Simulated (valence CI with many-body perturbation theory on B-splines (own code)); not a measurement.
Values are calculated unless marked as measured or tabulated.
# No³⁹⁺: what the settings do

Method: valence CI with perturbative core correlation (CI+MBPT): three valence electrons over a frozen Dirac-Fock core [Kr] 4d10 4f14, radial functions for each j: 6 s, 6 p, 5 d, 3 f, 1 g, with the one-electron correlation potential Σ1 (screened to all orders), the two-electron term Σ2, the three-electron term Σ3, Breit, model QED; selected single and double excitations, second order for the rest, scaled by the run's own slope (own B-spline code, finite nucleus).

The last digits are not significant, and no measured levels were compared; by estimate large intervals hold to a few tenths of a per cent, small ones and those within an open d or f shell to about a per cent. The list stops below the first excitations out of the core.

The reference run has the lowest level (5s^2 5p1/2) J=1/2 and an ionisation energy of 1567.24 eV. Its largest variational space holds 1858 state functions.

Levels are named by their leading jj configuration (3d3/2^4 stands for four electrons in 3d with j = 3/2), which in mixed levels can hold well under half, so a name can repeat and another be missing. Letters in brackets count levels of one name in rising energy.

Changed runs:
A. factor on the speed of light 1 → 100; QED terms on → off
B. orbitals per symmetry with explicit Σ2 and valence Breit (the others get mean screening factors) 5 → 3
C. core polarisation of operators on → off
D. closed core [Kr] 4d10 4f14 → [Kr] 4d10 4f14 5s1 (bad on purpose)

Excitation energies of the reference run in cm⁻¹, and shifts in cm⁻¹:

```
                     Level  Reference         A       B  C
        (5s 5p1/2^2) J=1/2     721336   -235766    +6.9  0
        (5s^2 5p3/2) J=3/2    1166750  -1166671     +46  0
(5s 5p1/2 5p3/2) J=3/2 [a]    1804420  -1318824     +36  0
    (5s 5p1/2 5p3/2) J=5/2    1857250               +42  0
(5s 5p1/2 5p3/2) J=3/2 [b]    1923210  -1344675     +50  0
    (5s 5p1/2 5p3/2) J=1/2    1928940               +46  0
    Ionisation energy (eV)    1567.24   -174.76  +0.019  0
```

A blank means that the level has no clear partner in that run.

No effect on these energies: C.

Run D: It gave no result: the perturbation theory needs a core of closed shells. The program said: "the core must hold closed shells only".

Time and hardware: 4 of the runs behind this needed 56 to 61 s of wall time each, on one thread of Arm Neoverse V2. The hosts were shared with other jobs.
